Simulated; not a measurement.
P, configuration [Ne] 3s2 3p3. Calculated with a radial shooting solver on a logarithmic mesh with Libxc functionals: scalar-relativistic Kohn-Sham, PBE, spin-polarised, spherical densities, finite nucleus; open shells are filled with parallel spins first; Fermi nuclear charge, rms radius 3.1889 fm.

Unscreened Slater integrals over Kohn-Sham orbitals (cm^-1). They are taken over the spin-up orbitals.

F0(3p,3p): 85713
F2(3p,3p): 42718
F0(3p,3s): 93903
G1(3p,3s): 60741
F0(3p,2p): 118100
F2(3p,2p): 17100
G0(3p,2p): 6706.4
G2(3p,2p): 6531.4
F0(3p,2s): 117140
G1(3p,2s): 5173.5
F0(3s,3s): 104780
F0(3s,2p): 139880
G1(3s,2p): 9411.8
F0(3s,2s): 138940
G0(3s,2s): 7515.0
F0(2p,2p): 415720
F2(2p,2p): 191450
F0(2p,2s): 395940
G1(2p,2s): 235490
F0(2s,2s): 383010

Derived for the open shells (J is the average intra-shell exchange parameter used in DFT+U). 3p: J = F2/5 = 8544 cm^-1.

Run time: the calculation behind this took 0.09 s of wall time on one thread (processor not recorded).
